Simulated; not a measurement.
Born–Oppenheimer molecular dynamics of CH₇Cl₂NSi (12 atoms, charge 0, multiplicity 1). It starts from a rough guess of a transition structure, not a stationary point.

The calculation used UKS B3LYP/STO-3G.

| Item | Value |
| --- | --- |
| ensemble | NVE (velocity Verlet) |
| time step | 0.5 fs |
| steps asked | 150 |
| starting velocities drawn for | 100 K |
| seed | 506532 |

Frames 1 fs apart, positions in Å, forces in eV/Å.

Velocities at 25.0 fs (Å/ps):

```
Si 9.93 8.60 -1.70
N 5.50 -9.61 -18.50
C -6.43 -4.54 -1.19
Cl 2.06 -4.80 8.23
Cl -8.15 4.55 1.63
H 15.15 20.69 -7.12
H -54.92 36.00 11.79
H -21.15 -46.29 -43.76
H 20.67 -47.69 19.13
H 1.36 -14.55 7.19
H -0.74 -5.83 0.88
H -22.66 14.78 -16.42
```

```xyz
12
Properties=species:S:1:pos:R:3:forces:R:3 time_fs=25.0 energy_less_start_eV=-1.578 T=1319
Si -0.285 0.890 0.966 -1.49 -0.61 2.41
N -0.068 -0.018 -0.815 -3.57 0.27 -1.74
C 0.222 -1.498 -0.920 1.51 -0.64 -1.14
Cl 0.985 0.266 2.688 -0.98 0.09 -0.76
Cl -1.436 2.785 1.232 0.37 -1.19 -0.06
H -1.386 -0.096 1.044 0.22 0.63 0.62
H 0.672 0.531 -1.386 -1.11 -0.76 0.20
H 0.762 1.496 0.362 2.34 2.26 -0.55
H -1.098 0.116 -1.266 2.80 0.07 0.34
H 0.544 -1.632 -1.990 -0.27 -0.64 0.74
H -0.610 -2.223 -0.668 0.60 1.20 0.06
H 1.121 -1.619 -0.273 -0.41 -0.68 -0.13
12
Properties=species:S:1:pos:R:3:forces:R:3 time_fs=26.0 energy_less_start_eV=-1.538 T=1287
Si -0.275 0.899 0.965 -1.74 -0.73 2.60
N -0.064 -0.028 -0.834 -4.03 -0.52 -0.24
C 0.216 -1.502 -0.921 1.43 -0.32 -1.59
Cl 0.987 0.262 2.696 -1.01 0.22 -0.92
Cl -1.444 2.789 1.233 0.55 -1.24 -0.08
H -1.370 -0.073 1.040 0.01 0.41 0.65
H 0.614 0.564 -1.374 0.06 -0.42 -0.68
H 0.753 1.461 0.316 2.73 2.64 -0.56
H -1.065 0.069 -1.246 1.47 0.49 -0.23
H 0.544 -1.650 -1.979 -0.22 -0.69 0.44
H -0.608 -2.223 -0.667 0.36 1.11 0.13
H 1.097 -1.608 -0.289 0.37 -0.93 0.48
12
Properties=species:S:1:pos:R:3:forces:R:3 time_fs=27.0 energy_less_start_eV=-1.466 T=1231
Si -0.266 0.907 0.965 -0.94 -0.21 2.21
N -0.062 -0.038 -0.853 -3.15 -1.33 1.40
C 0.211 -1.507 -0.924 1.55 0.13 -1.77
Cl 0.989 0.257 2.704 -1.03 0.32 -1.05
Cl -1.452 2.793 1.235 0.69 -1.28 -0.10
H -1.354 -0.046 1.042 -0.26 0.13 0.65
H 0.555 0.592 -1.369 1.10 0.03 -1.40
H 0.769 1.451 0.264 2.14 2.39 -0.05
H -1.019 0.026 -1.228 -0.92 0.86 -1.06
H 0.542 -1.674 -1.965 -0.11 -0.74 -0.05
H -0.603 -2.212 -0.665 -0.11 0.79 0.25
H 1.077 -1.605 -0.301 1.03 -1.08 0.98
12
Properties=species:S:1:pos:R:3:forces:R:3 time_fs=28.0 energy_less_start_eV=-1.336 T=1133
Si -0.257 0.915 0.965 0.36 0.59 1.43
N -0.063 -0.048 -0.871 -1.26 -1.43 2.57
C 0.208 -1.512 -0.929 2.08 0.49 -1.56
Cl 0.990 0.252 2.712 -1.03 0.41 -1.17
Cl -1.460 2.797 1.236 0.80 -1.30 -0.12
H -1.341 -0.017 1.050 -0.52 -0.18 0.61
H 0.507 0.621 -1.377 1.54 0.07 -1.61
H 0.805 1.464 0.212 1.03 1.78 0.74
H -0.982 -0.008 -1.221 -3.55 1.05 -1.87
H 0.539 -1.705 -1.951 0.02 -0.77 -0.55
H -0.599 -2.195 -0.660 -0.67 0.37 0.41
H 1.066 -1.613 -0.303 1.19 -1.09 1.12
12
Properties=species:S:1:pos:R:3:forces:R:3 time_fs=29.0 energy_less_start_eV=-1.325 T=1125
Si -0.248 0.924 0.966 1.51 1.28 0.64
N -0.064 -0.060 -0.887 -0.45 -0.51 2.55
C 0.206 -1.517 -0.934 2.89 0.50 -1.05
Cl 0.991 0.248 2.719 -1.03 0.48 -1.26
Cl -1.468 2.800 1.238 0.89 -1.30 -0.13
H -1.332 0.010 1.064 -0.69 -0.42 0.54
H 0.473 0.650 -1.400 1.34 -0.50 -1.26
H 0.852 1.494 0.168 -0.05 1.11 1.42
H -0.977 -0.032 -1.230 -4.21 1.02 -1.93
H 0.536 -1.744 -1.942 0.10 -0.74 -0.85
H -0.601 -2.173 -0.651 -1.07 0.03 0.51
H 1.067 -1.631 -0.296 0.78 -0.94 0.81
12
Properties=species:S:1:pos:R:3:forces:R:3 time_fs=30.0 energy_less_start_eV=-1.471 T=1234
Si -0.239 0.932 0.967 2.16 1.67 0.08
N -0.066 -0.072 -0.902 -1.79 0.97 1.43
C 0.207 -1.521 -0.941 3.50 -0.04 -0.50
Cl 0.992 0.243 2.726 -1.02 0.54 -1.33
Cl -1.475 2.803 1.240 0.97 -1.30 -0.14
H -1.330 0.033 1.084 -0.69 -0.51 0.45
H 0.452 0.674 -1.434 0.87 -1.35 -0.67
H 0.898 1.534 0.136 -0.86 0.50 1.82
H -1.012 -0.046 -1.258 -2.21 0.84 -1.07
H 0.535 -1.790 -1.941 0.06 -0.61 -0.79
H -0.613 -2.151 -0.637 -1.06 -0.06 0.47
H 1.074 -1.659 -0.280 0.08 -0.66 0.24
12
Properties=species:S:1:pos:R:3:forces:R:3 time_fs=31.0 energy_less_start_eV=-1.543 T=1290
Si -0.229 0.942 0.968 2.28 1.78 -0.20
N -0.070 -0.084 -0.916 -3.59 2.34 0.14
C 0.210 -1.525 -0.948 3.51 -1.00 -0.09
Cl 0.993 0.239 2.733 -0.99 0.59 -1.39
Cl -1.482 2.806 1.241 1.03 -1.28 -0.14
H -1.334 0.051 1.107 -0.49 -0.45 0.32
H 0.439 0.685 -1.476 0.46 -2.01 -0.13
H 0.936 1.579 0.122 -1.38 -0.01 1.96
H -1.067 -0.053 -1.296 0.40 0.59 -0.01
H 0.533 -1.841 -1.947 -0.09 -0.35 -0.40
H -0.635 -2.130 -0.619 -0.59 0.11 0.25
H 1.083 -1.692 -0.263 -0.55 -0.30 -0.31
12
Properties=species:S:1:pos:R:3:forces:R:3 time_fs=32.0 energy_less_start_eV=-1.502 T=1260
Si -0.218 0.952 0.969 2.01 1.68 -0.23
N -0.075 -0.094 -0.930 -4.56 3.19 -0.73
C 0.216 -1.530 -0.955 2.88 -2.02 0.17
Cl 0.993 0.235 2.739 -0.96 0.63 -1.43
Cl -1.489 2.808 1.242 1.08 -1.26 -0.15
H -1.343 0.065 1.134 -0.13 -0.28 0.15
H 0.431 0.678 -1.518 0.23 -2.28 0.24
H 0.961 1.624 0.127 -1.65 -0.41 1.91
H -1.118 -0.054 -1.334 2.16 0.34 0.72
H 0.531 -1.896 -1.957 -0.27 0.00 0.13
H -0.662 -2.107 -0.599 0.13 0.34 -0.08
H 1.086 -1.728 -0.248 -0.91 0.06 -0.69
12
Properties=species:S:1:pos:R:3:forces:R:3 time_fs=33.0 energy_less_start_eV=-1.496 T=1257
Si -0.206 0.962 0.970 1.48 1.46 -0.07
N -0.084 -0.101 -0.944 -4.63 3.39 -1.12
C 0.225 -1.537 -0.961 1.82 -2.72 0.32
Cl 0.993 0.231 2.745 -0.92 0.67 -1.46
Cl -1.495 2.810 1.244 1.12 -1.23 -0.15
H -1.353 0.076 1.162 0.28 -0.07 -0.05
H 0.425 0.648 -1.559 0.19 -2.11 0.39
H 0.971 1.666 0.149 -1.70 -0.69 1.71
H -1.150 -0.051 -1.365 2.91 0.11 1.08
H 0.526 -1.950 -1.966 -0.41 0.38 0.58
H -0.688 -2.082 -0.580 0.81 0.45 -0.40
H 1.081 -1.764 -0.240 -0.94 0.36 -0.83
12
Properties=species:S:1:pos:R:3:forces:R:3 time_fs=34.0 energy_less_start_eV=-1.622 T=1354
Si -0.194 0.974 0.971 0.78 1.16 0.27
N -0.096 -0.107 -0.959 -3.96 2.97 -1.04
C 0.235 -1.546 -0.968 0.51 -2.88 0.39
Cl 0.993 0.227 2.750 -0.88 0.70 -1.48
Cl -1.501 2.812 1.245 1.15 -1.20 -0.15
H -1.360 0.087 1.190 0.64 0.11 -0.25
H 0.420 0.599 -1.596 0.33 -1.56 0.29
H 0.964 1.700 0.188 -1.52 -0.83 1.38
H -1.154 -0.048 -1.387 2.80 -0.07 1.13
H 0.517 -2.002 -1.970 -0.46 0.68 0.80
H -0.707 -2.052 -0.564 1.25 0.35 -0.62
H 1.067 -1.796 -0.239 -0.64 0.55 -0.70
12
Properties=species:S:1:pos:R:3:forces:R:3 time_fs=35.0 energy_less_start_eV=-1.822 T=1506
Si -0.182 0.985 0.972 -0.06 0.78 0.76
N -0.110 -0.110 -0.974 -2.48 2.11 -0.47
C 0.245 -1.557 -0.974 -0.88 -2.46 0.39
Cl 0.992 0.224 2.755 -0.83 0.73 -1.49
Cl -1.507 2.813 1.246 1.17 -1.17 -0.15
H -1.362 0.099 1.215 0.90 0.22 -0.44
H 0.420 0.535 -1.630 0.61 -0.75 -0.02
H 0.943 1.727 0.240 -1.08 -0.77 0.89
H -1.132 -0.045 -1.397 1.80 -0.19 0.81
H 0.504 -2.046 -1.966 -0.41 0.85 0.75
H -0.714 -2.019 -0.554 1.35 0.03 -0.70
H 1.048 -1.823 -0.245 -0.09 0.62 -0.33
12
Properties=species:S:1:pos:R:3:forces:R:3 time_fs=36.0 energy_less_start_eV=-1.902 T=1566
Si -0.170 0.997 0.973 -1.06 0.25 1.40
N -0.127 -0.112 -0.990 0.10 1.12 0.53
C 0.255 -1.570 -0.980 -2.14 -1.59 0.37
Cl 0.991 0.220 2.760 -0.78 0.75 -1.50
Cl -1.513 2.814 1.248 1.18 -1.15 -0.15
H -1.355 0.113 1.236 1.01 0.23 -0.58
H 0.425 0.464 -1.664 0.86 0.04 -0.34
H 0.911 1.747 0.301 -0.31 -0.46 0.22
H -1.093 -0.044 -1.400 -0.25 -0.22 0.04
H 0.487 -2.083 -1.955 -0.29 0.86 0.42
H -0.708 -1.986 -0.551 1.08 -0.44 -0.60
H 1.027 -1.844 -0.254 0.59 0.59 0.18
```

Of the whole run (75 fs, mean temperature of the second half 1142 K): The conserved energy stayed within 0.6 meV per atom of its start (net change -0.21 meV per atom), so the integration is sound. The system heated up, since it started high on the potential surface and ran downhill. A run of 0.075 ps of so small a system gives no equilibrium averages. The orbitals stay closed-shell, which can raise the energy where a bond breaks towards radicals; this wasn't checked here. Limits of this set-up: minimal basis.

The run took 3.8 min on 1 thread of AMD EPYC 9R45 96-Core Processor (Zen 5), on a shared host, peak memory 0.19 GiB.
